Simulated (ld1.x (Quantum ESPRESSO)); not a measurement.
# How hard is this vanadium (V) TM potential?

- Element: V
- Generator: ld1.x (Quantum ESPRESSO) 7.5
- Type: norm-conserving Troullier–Martins (Kleinman–Bylander form)
- Functional: PBE
- Relativity: scalar-relativistic
- Frozen core: [Ne] 3s2
- Valence charge: 11
- Reference configuration: 3p6 3d3 4s2 4p0
- Partial waves: 3p (bound): rc 1.50 bohr; 3d (bound): rc 1.90 bohr; 4s (bound): rc 2.30 bohr
- Local potential: the s channel
- Core correction: Bessel-smoothed model core inside 1.00 bohr

The pseudo-atom Hamiltonian at the reference potential is diagonalised in spherical Bessel functions j_l(qr) that vanish at 20 bohr, with q² up to the cutoff. All-electron valence levels (Ry): 3p -3.2370, 4p -0.1061, 3d -0.3796, 4s -0.3456.

Task: How do the lowest levels (Ry) of each channel move with the cutoff, and are there ghosts?

Result:

| cutoff (Ry) | p #1 | p #2 | d #1 | d #2 | s #1 | s #2 | f #1 | f #2 | Σ f·Δε (mRy) |
| --- | --- | --- | --- | --- | --- | --- | --- | --- | --- |
| 8 | -0.8689 | -0.0283 | 0.0471 | 0.1247 | -0.3433 | 0.0022 | 0.1065 | 0.2254 | 15493.1 |
| 15 | -2.3655 | -0.0657 | 0.0466 | 0.1233 | -0.3451 | 0.0020 | 0.1065 | 0.2254 | 6508.5 |
| 21 | -2.8916 | -0.0701 | 0.0443 | 0.1164 | -0.3455 | 0.0020 | 0.1065 | 0.2254 | 3344.1 |
| 35 | -3.2201 | -0.0727 | -0.1561 | 0.0561 | -0.3456 | 0.0019 | 0.1065 | 0.2254 | 771.6 |
| 45 | -3.2355 | -0.0729 | -0.3255 | 0.0533 | -0.3456 | 0.0019 | 0.1065 | 0.2254 | 171.1 |
| 60 | -3.2365 | -0.0729 | -0.3769 | 0.0529 | -0.3456 | 0.0019 | 0.1065 | 0.2254 | 10.5 |
| 80 | -3.2368 | -0.0729 | -0.3794 | 0.0529 | -0.3456 | 0.0019 | 0.1065 | 0.2254 | 1.6 |
| 110 | -3.2370 | -0.0729 | -0.3795 | 0.0529 | -0.3456 | 0.0019 | 0.1065 | 0.2254 | 0.4 |
| 400 | -3.2370 | -0.0729 | -0.3796 | 0.0529 | -0.3456 | 0.0019 | 0.1065 | 0.2254 | 0.0 |

Result: no extra level below or beside the all-electron valence levels (p, d, s, f tested); 10 mRy is reached at 70 Ry and 1 mRy at 90 Ry.

Its largest configuration-test error is -1313 meV.

Run time: the calculation behind this took 2.9 s of wall time on one thread (processor not recorded).
